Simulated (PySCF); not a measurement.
PySCF input for 2-methyl-1,3-dioxole (C₄H₆O₂), SMILES CC1OC=CO1, CAM-B3LYP/def2-TZVP. Geometry: PBE0-D3(BJ)/def2-SVP. Other conformers were not sampled.

```python
import numpy as np
from pyscf import gto, scf, dft, lo
from pyscf.data import radii
from pyscf.prop.polarizability import rks as pol

mol = gto.M(
    atom='''
    C     1.80673302    0.50459153    0.00000001
    C     0.67661994   -0.49821331   -0.00000000
    O    -0.15649188   -0.32004178    1.13883318
    C    -1.30338504    0.26182536    0.66625662
    C    -1.30338504    0.26182536   -0.66625661
    O    -0.15649187   -0.32004178   -1.13883318
    H     2.42976536    0.36983052   -0.89548721
    H     1.39635019    1.52512870    0.00000000
    H     2.42976535    0.36983052    0.89548722
    H     1.05282500   -1.53628831    0.00000000
    H    -2.03216658    0.60599669    1.39447691
    H    -2.03216657    0.60599669   -1.39447692
    ''',
    basis='def2-TZVP',
    charge=0,
    spin=0,
    symmetry=True,
    max_memory=1600,
    verbose=4,
)
mf = dft.RKS(mol, xc='cam-b3lyp').density_fit(auxbasis='def2-universal-jkfit')
mf.grids.level = 3
mf.conv_tol = 1e-10
mf.max_cycle = 100
mf.kernel()
mf.analyze()

# [left out here: the lines that compute and print the populations, bond orders and multipoles]
```

Program output:

```
PySCF version 2.14.0

[INPUT] verbose = 4
[INPUT] num. atoms = 12
[INPUT] num. electrons = 46
[INPUT] charge = 0
[INPUT] spin (= nelec alpha-beta = 2S) = 0
[INPUT] symmetry True subgroup None
[INPUT] Mole.unit = angstrom
[INPUT] Symbol           X                Y                Z      unit          X                Y                Z       unit  Magmom
[INPUT]  1 C      1.806733020000   0.504591530000   0.000000010000 AA    3.414230588008   0.953539796475   0.000000018897 Bohr   0.0
[INPUT]  2 C      0.676619940000  -0.498213310000   0.000000000000 AA    1.278626377020  -0.941486707513   0.000000000000 Bohr   0.0
[INPUT]  3 O     -0.156491880000  -0.320041780000   1.138833180000 AA   -0.295726793918  -0.604791312618   2.152082811768 Bohr   0.0
[INPUT]  4 C     -1.303385040000   0.261825360000   0.666256620000 AA   -2.463040760455   0.494778222866   1.259042540478 Bohr   0.0
[INPUT]  5 C     -1.303385040000   0.261825360000  -0.666256610000 AA   -2.463040760455   0.494778222866  -1.259042521581 Bohr   0.0
[INPUT]  6 O     -0.156491870000  -0.320041780000  -1.138833180000 AA   -0.295726775021  -0.604791312618  -2.152082811768 Bohr   0.0
[INPUT]  7 H      2.429765360000   0.369830520000  -0.895487210000 AA    4.591591077355   0.698878395305  -1.692225574951 Bohr   0.0
[INPUT]  8 H      1.396350190000   1.525128700000   0.000000000000 AA    2.638719433084   2.882075547714   0.000000000000 Bohr   0.0
[INPUT]  9 H      2.429765350000   0.369830520000   0.895487220000 AA    4.591591058458   0.698878395305   1.692225593848 Bohr   0.0
[INPUT] 10 H      1.052825000000  -1.536288310000   0.000000000000 AA    1.989550907095  -2.903164154271   0.000000000000 Bohr   0.0
[INPUT] 11 H     -2.032166580000   0.605996690000   1.394476910000 AA   -3.840238275694   1.145167776493   2.635179446930 Bohr   0.0
[INPUT] 12 H     -2.032166570000   0.605996690000  -1.394476920000 AA   -3.840238256797   1.145167776493  -2.635179465827 Bohr   0.0

nuclear repulsion = 246.913164079665
point group symmetry = Cs
symmetry origin: [ 1.23243007e-09 -1.23243010e-09  4.92972032e-09]
symmetry axis x: [ 1.00000000e+00 -3.43709318e-10 -1.13043632e-09]
symmetry axis y: [-3.43709316e-10 -1.00000000e+00  2.13859907e-09]
symmetry axis z: [-1.13043632e-09 -2.13859914e-09 -1.00000000e+00]
num. orbitals of irrep A' = 126
num. orbitals of irrep A" = 96
number of shells = 90
number of NR pGTOs = 324
number of NR cGTOs = 222
basis = def2-TZVP
ecp = {}


[settings echo left out]
init E= -307.487185319268
HOMO (A') = -0.229299543622979  LUMO (A") = -0.00191961785988681  gap/eV = 6.18732
cycle= 1 E= -306.316652949952  delta_E= 1.17  |g|= 0.785  |ddm|= 2.63
HOMO (A') = -0.201711504189259  LUMO (A") = 0.0811929491948149  gap/eV = 7.69822
cycle= 2 E= -306.268863012847  delta_E= 0.0478  |g|= 0.983  |ddm|= 1.03
HOMO (A') = -0.25659106800931  LUMO (A") = 0.076968999374543  gap/eV = 9.07663
cycle= 3 E= -306.424762667402  delta_E= -0.156  |g|= 0.0748  |ddm|= 0.603
HOMO (A') = -0.259505930632312  LUMO (A") = 0.0729163370388726  gap/eV = 9.04567
cycle= 4 E= -306.425653996032  delta_E= -0.000891  |g|= 0.0293  |ddm|= 0.0575
HOMO (A') = -0.259563792204833  LUMO (A") = 0.0743635260075699  gap/eV = 9.08663
cycle= 5 E= -306.42583887368  delta_E= -0.000185  |g|= 0.00669  |ddm|= 0.0253
HOMO (A') = -0.259255474548514  LUMO (A") = 0.074431474842882  gap/eV = 9.08008
cycle= 6 E= -306.425848696393  delta_E= -9.82e-06  |g|= 0.00107  |ddm|= 0.00593
HOMO (A') = -0.25937908493594  LUMO (A") = 0.0743571147284001  gap/eV = 9.08142
cycle= 7 E= -306.425848981739  delta_E= -2.85e-07  |g|= 0.000467  |ddm|= 0.00193
HOMO (A') = -0.259356229755344  LUMO (A") = 0.0743541184140426  gap/eV = 9.08072
cycle= 8 E= -306.425849038682  delta_E= -5.69e-08  |g|= 7.52e-05  |ddm|= 0.000582
HOMO (A') = -0.2593500362131  LUMO (A") = 0.0743642134240297  gap/eV = 9.08083
cycle= 9 E= -306.425849040888  delta_E= -2.21e-09  |g|= 2.29e-05  |ddm|= 0.000221
HOMO (A') = -0.259354318623732  LUMO (A") = 0.0743600638565844  gap/eV = 9.08083
cycle= 10 E= -306.425849041048  delta_E= -1.6e-10  |g|= 8.26e-06  |ddm|= 5.91e-05
HOMO (A') = -0.259352792681  LUMO (A") = 0.0743613854248864  gap/eV = 9.08083
cycle= 11 E= -306.425849041068  delta_E= -1.98e-11  |g|= 2.26e-06  |ddm|= 1.59e-05
HOMO (A') = -0.259353381516654  LUMO (A") = 0.0743609693331599  gap/eV = 9.08083
Extra cycle  E= -306.425849041069  delta_E= -1.14e-12  |g|= 2.48e-06  |ddm|= 5.92e-06
converged SCF energy = -306.425849041069
**** SCF Summaries ****
Total Energy =                        -306.425849041069114
Nuclear Repulsion Energy =             246.913164079665421
One-electron Energy =                 -905.864819723639812
Two-electron Energy =                  352.525806602905334
Two-electron Coulomb Energy =          393.562832438804435
DFT Exchange-Correlation Energy =      -41.037025835899101
HOMO-LUMO gap [eV] =                     9.080830021387996
Wave-function symmetry = A'
occupancy for each irrep:     A'   A"
                              15    8
[...]
pop of  2 O 2s            1.61242
pop of  2 O 3s            0.00449
pop of  2 O 4s            0.00054
pop of  2 O 5s            0.00002
pop of  2 O 2px           1.36227
pop of  2 O 2py           1.76248
pop of  2 O 2pz           1.59989
pop of  2 O 3px           0.00557
pop of  2 O 3py           0.00531
pop of  2 O 3pz           0.00353
pop of  2 O 4px           0.00018
pop of  2 O 4py           0.00030
pop of  2 O 4pz           0.00020
pop of  2 O 3dxy          0.00144
pop of  2 O 3dyz          0.00217
pop of  2 O 3dz^2         0.00316
pop of  2 O 3dxz          0.00305
pop of  2 O 3dx2-y2       0.00110
pop of  2 O 4dxy          0.00015
pop of  2 O 4dyz          0.00014
pop of  2 O 4dz^2         0.00019
pop of  2 O 4dxz          0.00015
pop of  2 O 4dx2-y2       0.00010
pop of  2 O 4f-3          0.00022
pop of  2 O 4f-2          0.00013
pop of  2 O 4f-1          0.00002
pop of  2 O 4f+0          0.00002
pop of  2 O 4f+1          0.00013
pop of  2 O 4f+2          0.00015
pop of  2 O 4f+3          0.00017
pop of  3 C 1s            1.99989
pop of  3 C 2s            0.95898
pop of  3 C 3s            0.00503
pop of  3 C 4s            0.00066
pop of  3 C 5s            0.00014
pop of  3 C 2px           0.91108
pop of  3 C 2py           1.03827
pop of  3 C 2pz           1.04225
pop of  3 C 3px           0.00683
pop of  3 C 3py           0.00427
pop of  3 C 3pz           0.00850
pop of  3 C 4px           0.00055
pop of  3 C 4py           0.00051
pop of  3 C 4pz           0.00103
pop of  3 C 3dxy          0.00303
pop of  3 C 3dyz          0.00188
pop of  3 C 3dz^2         0.00299
pop of  3 C 3dxz          0.00186
pop of  3 C 3dx2-y2       0.00373
pop of  3 C 4dxy          0.00020
pop of  3 C 4dyz          0.00019
pop of  3 C 4dz^2         0.00019
pop of  3 C 4dxz          0.00060
pop of  3 C 4dx2-y2       0.00034
pop of  3 C 4f-3          0.00059
pop of  3 C 4f-2          0.00049
pop of  3 C 4f-1          0.00020
pop of  3 C 4f+0          0.00080
pop of  3 C 4f+1          0.00041
pop of  3 C 4f+2          0.00033
pop of  3 C 4f+3          0.00034
pop of  4 C 1s            1.99989
pop of  4 C 2s            0.95898
pop of  4 C 3s            0.00503
pop of  4 C 4s            0.00066
pop of  4 C 5s            0.00014
pop of  4 C 2px           0.91108
pop of  4 C 2py           1.03827
pop of  4 C 2pz           1.04225
pop of  4 C 3px           0.00683
pop of  4 C 3py           0.00427
pop of  4 C 3pz           0.00850
pop of  4 C 4px           0.00055
pop of  4 C 4py           0.00051
pop of  4 C 4pz           0.00103
pop of  4 C 3dxy          0.00303
pop of  4 C 3dyz          0.00188
pop of  4 C 3dz^2         0.00299
pop of  4 C 3dxz          0.00186
pop of  4 C 3dx2-y2       0.00373
pop of  4 C 4dxy          0.00020
pop of  4 C 4dyz          0.00019
pop of  4 C 4dz^2         0.00019
pop of  4 C 4dxz          0.00060
pop of  4 C 4dx2-y2       0.00034
pop of  4 C 4f-3          0.00059
pop of  4 C 4f-2          0.00049
pop of  4 C 4f-1          0.00020
pop of  4 C 4f+0          0.00080
pop of  4 C 4f+1          0.00041
pop of  4 C 4f+2          0.00033
pop of  4 C 4f+3          0.00034
pop of  5 O 1s            1.99994
pop of  5 O 2s            1.61243
pop of  5 O 3s            0.00449
pop of  5 O 4s            0.00054
pop of  5 O 5s            0.00002
pop of  5 O 2px           1.36227
pop of  5 O 2py           1.76248
pop of  5 O 2pz           1.59989
pop of  5 O 3px           0.00557
pop of  5 O 3py           0.00531
pop of  5 O 3pz           0.00353
pop of  5 O 4px           0.00018
pop of  5 O 4py           0.00030
pop of  5 O 4pz           0.00020
pop of  5 O 3dxy          0.00144
pop of  5 O 3dyz          0.00217
pop of  5 O 3dz^2         0.00316
pop of  5 O 3dxz          0.00305
pop of  5 O 3dx2-y2       0.00110
pop of  5 O 4dxy          0.00015
pop of  5 O 4dyz          0.00014
pop of  5 O 4dz^2         0.00019
pop of  5 O 4dxz          0.00015
pop of  5 O 4dx2-y2       0.00010
pop of  5 O 4f-3          0.00022
pop of  5 O 4f-2          0.00013
pop of  5 O 4f-1          0.00002
pop of  5 O 4f+0          0.00002
pop of  5 O 4f+1          0.00013
pop of  5 O 4f+2          0.00015
pop of  5 O 4f+3          0.00017
pop of  6 H 1s            0.87221
pop of  6 H 2s            0.00408
pop of  6 H 3s            0.00228
pop of  6 H 2px           0.00029
pop of  6 H 2py           0.00002
pop of  6 H 2pz           0.00052
pop of  7 H 1s            0.87333
pop of  7 H 2s            0.00380
pop of  7 H 3s            0.00237
pop of  7 H 2px           0.00010
pop of  7 H 2py           0.00069
pop of  7 H 2pz           0.00001
pop of  8 H 1s            0.87221
pop of  8 H 2s            0.00408
pop of  8 H 3s            0.00228
pop of  8 H 2px           0.00029
pop of  8 H 2py           0.00002
pop of  8 H 2pz           0.00052
pop of  9 H 1s            0.87826
pop of  9 H 2s            0.00561
pop of  9 H 3s            0.00299
pop of  9 H 2px           0.00021
pop of  9 H 2py           0.00100
pop of  9 H 2pz           0.00026
pop of  10 H 1s           0.84590
pop of  10 H 2s           0.00611
pop of  10 H 3s           0.00315
pop of  10 H 2px          0.00055
pop of  10 H 2py          0.00033
pop of  10 H 2pz          0.00048
pop of  11 H 1s           0.84590
pop of  11 H 2s           0.00611
pop of  11 H 3s           0.00315
pop of  11 H 2px          0.00055
pop of  11 H 2py          0.00033
pop of  11 H 2pz          0.00048
 [note: PySCF takes these on meta-Lowdin orbitals]
 ** Mulliken atomic charges  **
charge of    0C =     -0.35054
charge of    1C =      0.32267
charge of    2O =     -0.36965
charge of    3C =      0.00384
charge of    4C =      0.00384
charge of    5O =     -0.36965
charge of    6H =      0.12059
charge of    7H =      0.11969
charge of    8H =      0.12059
charge of    9H =      0.11166
charge of   10H =      0.14348
charge of   11H =      0.14348
Dipole moment(X, Y, Z, Debye): -0.01353,  0.61758, -0.00000
Mulliken charges [-0.3596  0.2799 -0.2921 -0.047  -0.047  -0.2921  0.1209  0.1272  0.1209
  0.095   0.1469  0.1469] spin [0. 0. 0. 0. 0. 0. 0. 0. 0. 0. 0. 0.]
lowdin charges [-0.2866 -0.3699  0.2253 -0.295  -0.295   0.2253  0.1284  0.1315  0.1284
  0.1341  0.1368  0.1368] spin [0. 0. 0. 0. 0. 0. 0. 0. 0. 0. 0. 0.]
meta_lowdin charges [-0.3505  0.3227 -0.3696  0.0038  0.0038 -0.3696  0.1206  0.1197  0.1206
  0.1117  0.1435  0.1435] spin [0. 0. 0. 0. 0. 0. 0. 0. 0. 0. 0. 0.]
IAO charges [-0.4353  0.298  -0.3802 -0.0204 -0.0204 -0.3802  0.1494  0.1489  0.1494
  0.1426  0.1741  0.1741] spin [0. 0. 0. 0. 0. 0. 0. 0. 0. 0. 0. 0.]
bond order C1-C2: Mayer 0.967, Wiberg (Lowdin) 1.281
bond order C1-O3: Mayer -0.003, Wiberg (Lowdin) 0.112
bond order C2-O3: Mayer 0.970, Wiberg (Lowdin) 1.378
bond order C2-C4: Mayer 0.008, Wiberg (Lowdin) 0.221
bond order O3-C4: Mayer 1.029, Wiberg (Lowdin) 1.523
bond order C2-C5: Mayer 0.008, Wiberg (Lowdin) 0.221
bond order O3-C5: Mayer 0.045, Wiberg (Lowdin) 0.236
bond order C4-C5: Mayer 1.874, Wiberg (Lowdin) 2.039
bond order C1-O6: Mayer -0.003, Wiberg (Lowdin) 0.112
bond order C2-O6: Mayer 0.970, Wiberg (Lowdin) 1.378
bond order C4-O6: Mayer 0.045, Wiberg (Lowdin) 0.236
bond order C5-O6: Mayer 1.029, Wiberg (Lowdin) 1.523
bond order C1-H7: Mayer 0.969, Wiberg (Lowdin) 0.896
bond order C1-H8: Mayer 0.962, Wiberg (Lowdin) 0.894
bond order C1-H9: Mayer 0.969, Wiberg (Lowdin) 0.896
bond order C2-H10: Mayer 0.971, Wiberg (Lowdin) 0.852
bond order C4-H11: Mayer 0.959, Wiberg (Lowdin) 0.875
bond order C5-H11: Mayer 0.002, Wiberg (Lowdin) 0.101
bond order C4-H12: Mayer 0.002, Wiberg (Lowdin) 0.101
bond order C5-H12: Mayer 0.959, Wiberg (Lowdin) 0.875
dipole / D [-0.0135  0.6176 -0.    ] traceless quadrupole (Buckingham) / D A [[ 6.1433 -3.5278  0.    ]
 [-3.5278 -1.6464 -0.    ]
 [ 0.     -0.     -4.4969]]
ESP charges [-0.6338  0.493  -0.2701 -0.1558 -0.1558 -0.2701  0.1657  0.2051  0.1657
  0.0488  0.2037  0.2037]
Isotropic polarizability 51.1849280157
Polarizability anisotropy 13.018733078
 [note: both in bohr^3; PySCF takes this anisotropy from the diagonal elements only. It leaves out the xy element (-3.28), so the rotation-invariant anisotropy is larger]
```

The calculation finished and met its thresholds.
